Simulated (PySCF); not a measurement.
The geometry has C5v symmetry (within 0.05 Å) and had no frequency check at the DFT level, so a distortion to lower symmetry isn't ruled out.

Delta-SCF ions had no search for a lower state. 

[GeB11H11]2- (charge -2, multiplicity 1)

Calculation: PySCF with ωB97X-D3(BJ)/def2-SVPD // PBE0-D3(BJ)/def2-SVP.

| Item | Result |
|---|---|
| HOMO | -1.06 eV |
| vertical detachment energy (Delta-SCF) | 0.66 eV |
| total energy | -64138.43 eV |
| cost | very roughly 6 core-minutes |

```xyz
23

Ge    -1.1469     1.8568     1.0458
B      0.5074     1.6676    -0.3885
B     -0.5967    -1.4566     0.4719
B      0.9653    -0.8171     1.0493
B     -1.0974     1.0107    -0.9818
B      0.8404     0.9438     1.2620
B     -0.5585    -0.1608     1.6888
B      0.7425    -1.2020    -0.6771
B     -0.9207    -0.7520    -1.1345
B      0.4408     0.3229    -1.5498
B      1.6064     0.2827    -0.2002
B     -1.7562    -0.1195     0.3020
H      0.9580     2.7435    -0.7456
H     -0.9768    -2.5765     0.7668
H      1.7039    -1.4789     1.7579
H     -1.8108     1.6099    -1.7693
H      1.5326     1.4946     2.1020
H     -0.8810    -0.4112     2.8383
H      1.3201    -2.1372    -1.2037
H     -1.5331    -1.3673    -1.9902
H      0.8038     0.4777    -2.7031
H      2.8044     0.4087    -0.3866
H     -2.9474    -0.3399     0.4456
```
Charge -2, spin multiplicity 1.
